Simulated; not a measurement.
Values are calculated unless marked as measured or tabulated.
Kinetic energies: the exact non-interacting value of the Kohn-Sham orbitals and orbital-free approximations, as 100 (|E| - |E exact|)/|E exact|, negative where the magnitude is too small. Species: Ce4+ [Xe]; Sr+ [Kr] 5s1; Lu2+ [Xe] 4f14 6s1; P3+ [Ne] 3s2. Code: a radial shooting solver on a logarithmic mesh with Libxc functionals. Model: non-relativistic Kohn-Sham, exchange-only LDA, spin-polarised, spherical densities, point nucleus. Every spin shell is full or empty, so the densities are truly spherical. Functionals are evaluated on that one density, not self-consistently.

| functional | Ce4+ | Sr+ | Lu2+ | P3+ |
|---|---|---|---|---|
| exact (hartree) | 8555.05 | 3125.82 | 13840.3 | 336.774 |
| Thomas-Fermi | -5.13 | -5.77 | -4.86 | -7.45 |
| von Weizsacker | -60.40 | -54.52 | -63.12 | -37.57 |
| TF + vW | +34.47 | +39.71 | +32.02 | +54.98 |
| TF + vW/5 | +2.79 | +3.33 | +2.51 | +5.03 |
| LC94 | +0.01 | +0.05 | -0.05 | +0.16 |
| revAPBEK | +0.22 | +0.33 | +0.13 | +0.67 |
| Perdew 92 | -0.72 | -0.70 | -0.76 | -0.50 |
| Thakkar | -0.68 | -0.49 | -0.81 | -0.02 |
| PG1 | +14.15 | +16.81 | +12.94 | +25.74 |
| DePristo-Kress | -0.17 | -0.07 | -0.26 | +0.04 |
| Ernzerhof | -0.47 | -0.38 | -0.54 | +0.16 |

Run times: 4 timed runs behind this needed 0.11 to 0.3 s of wall time each, on one thread (processor not recorded).
